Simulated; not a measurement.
All-electron atom: Md67+ in [Ar] 3d10 4s2 4p4 (the NIST ground configuration).

Calculated with a radial shooting solver on a logarithmic mesh with Libxc functionals: scalar-relativistic Kohn-Sham, SCAN, spin-polarised, spherical densities, finite nucleus; open shells are filled with parallel spins first (spin-orbit coupling, left out, can overturn this in heavy ions); meta-GGA in the generalised Kohn-Sham scheme; Fermi nuclear charge, rms radius 5.89 fm (estimated from 0.836 A^(1/3) + 0.57 fm).

Energy parts (Ry):
part                        energy
total                  -63228.6580
kinetic                 79400.0307
electron-nucleus      -151685.1832
Hartree                  9830.0361
exchange-correlation     -773.5417

Orbitals (lengths in bohr, moments of r in powers of bohr; r(max) is where P^2 peaks):
orbital,occ.,eigenvalue (Ry),<1/r>,<r^4>,r(max)
1s up,1,-11075.14,146.8,1.171e-07,0.006773
1s down,1,-11074.88,146.8,1.171e-07,0.006773
2s up,1,-2405.257,34.74,0.00001513,0.04149
2s down,1,-2405.082,34.74,0.00001512,0.04149
2p up,3,-1986.947,27.32,0.00001531,0.03655
2p down,3,-1986.692,27.32,0.00001530,0.03655
3s up,1,-845.2132,12.88,0.0004987,0.1174
3s down,1,-845.0062,12.87,0.0004984,0.1175
3p up,3,-729.5397,10.84,0.0006261,0.1222
3p down,3,-729.3007,10.84,0.0006250,0.1222
3d up,5,-646.8068,9.923,0.0004732,0.1001
3d down,5,-646.5162,9.923,0.0004723,0.1001
4s up,1,-410.3379,6.222,0.006957,0.2483
4s down,1,-408.9670,6.227,0.006956,0.2480
4p up,3,-367.3384,5.477,0.008905,0.2640
4p down,1,-365.9853,5.477,0.008918,0.2642

The highest occupied level is 4p down at -4979.5 eV. The electron density at the nucleus is 1.496e+07 e/bohr^3 (large components only). The density falls to 0.001 e/bohr^3 at r = 0.69 bohr. For comparison, the ionisation energy in NIST's Atomic Spectra Database is 4890 eV (theoretical). In exact Kohn-Sham theory the highest level is minus the ionisation energy, but local and semilocal functionals leave it too shallow, through self-interaction and a potential that decays too fast; potentials with the right tail come closer. Spin moment in Bohr magnetons: 2. Summed over all electrons, <r^2> = 0.8077 bohr^2, which gives a Langevin (diamagnetic) susceptibility term of -0.64 x 10^-6 cm^3/mol. The spin density at the nucleus is 49.0 e/bohr^3 (1s -134.5, 2s 95.8, 3s 261.7, 4s -174.0).

Time and hardware: the calculation behind this took 0.18 s of wall time on one thread (processor not recorded).
